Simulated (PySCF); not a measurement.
# How methods differ on the excitation energy of Po

Po [Xe] 4f14 5d10 6s2 6p4 (3P) → Po [Xe] 4f14 5d10 6s2 6p3 7s1 (5S), as a difference of total energies. Computed with PySCF 2.14 in x2c-TZVPPall with one added diffuse shell each of s, p, d, f type (12s8p7d4f, 99 functions), with the spin-free X2C one-electron Hamiltonian (Gaussian nucleus). Correlated levels: valence: [Xe] 4f14 5d10 frozen; valence and next inner shell: [Kr] 4d10 4f14 frozen. The calculations carry no spin-orbit coupling.

```
                                method  excitation energy (eV)
                                   UHF                   4.553
                                   LDA                   5.131
                                   PBE                   4.996
                                  PBE0                   5.072
                                r2SCAN                   5.197
                                  PW91                   5.027
                                  BLYP                   5.193
                                 B97-3                   5.274
                         MP2 (valence)                   4.800
                     SCS-MP2 (valence)                   5.008
    MP2 (valence and next inner shell)                   4.754
SCS-MP2 (valence and next inner shell)                   4.926
```

Task: How much does correlation contribute at MP2 (valence and next inner shell)?

Result: 4.754 − (4.553) = 0.201 eV, measured against UHF.

Spin-orbit coupling is strong in these open shells (close to jj coupling). The scalar numbers leave it out and a first-order estimate fails, so it can dominate the gap to the real levels.

The promoted electron is Rydberg-like, and one or two diffuse shells describe it only roughly, which tends to raise the upper state.
